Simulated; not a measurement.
Several settings on one geometry of `C[SiH2][SiH2][SiH2][SiH2][SiH2][SiH2][SiH2][SiH2]C` (that of the charge 0 singlet, PBE-D4/def2-SVP). The program on 6 threads of Intel Xeon on a shared host; times are rough.

```xyz
32

C    -5.206    0.712    1.655
Si   -5.639    0.289   -0.141
Si   -4.169    1.364   -1.639
Si   -2.106    0.233   -1.683
Si   -1.187    0.030    0.475
Si    0.894   -1.061    0.357
Si    2.319    0.070   -1.137
Si    4.351   -1.105   -1.296
Si    5.275   -1.249    0.865
C     5.445    0.482    1.620
H    -5.272    1.805    1.827
H    -4.177    0.384    1.904
H    -5.907    0.208    2.351
H    -7.053    0.713   -0.448
H    -5.554   -1.200   -0.367
H    -3.928    2.785   -1.189
H    -4.749    1.410   -3.031
H    -2.297   -1.152   -2.248
H    -1.115    0.958   -2.559
H    -1.002    1.402    1.072
H    -2.139   -0.735    1.361
H     1.544   -1.144    1.716
H     0.675   -2.466   -0.142
H     2.569    1.458   -0.602
H     1.637    0.204   -2.474
H     5.292   -0.401   -2.243
H     4.067   -2.479   -1.849
H     4.366   -2.103    1.712
H     6.620   -1.932    0.807
H     4.458    0.981    1.691
H     5.878    0.423    2.638
H     6.107    1.118    0.998
```

Totals from different functionals, basis sets or treatments of relativity can't be compared as stabilities.

The spins typed aren't always the lowest for that charge.

(1) Give the basis size and estimate the energy, ⟨S²⟩, dipole and time of these runs.

| run | method | charge | state | further keys |
| --- | --- | --- | --- | --- |
| 1 | ROKS B97/def2-SVPD | 1 | doublet | scf: {omitted_lower_state_checks: [starts]}; forces asked |
| 2 | ROKS B3LYP5/6-31G | 0 | triplet | point_charges: [{charge: 0.50, position_ang: [9.588, -0.420, -0.838]}]; scf: {omitted_lower_state_checks: [starts]}; forces asked |
| 3 | RKS CAM-B3LYP-D3(BJ)/def2-SVPD | 0 | singlet | forces asked |
| 4 | UKS revPBE/def2-mTZVP | -1 | doublet | scf: {omitted_lower_state_checks: [starts]}; forces asked |

## Answers

(1) 
```csv
run,functions,energy (Eh),⟨S²⟩,dipole (D),wall time
1,408,-2403.9897,–,–,3 min
2,166,-2404.4448,–,3.98,59 s
3,408,-2404.6274,–,1.27,84 s
4,280,-2404.9152,0.75,–,32 s
```

The highest occupied level of an anion often lies above zero with these methods, and sets without diffuse functions describe the outer electron poorly.
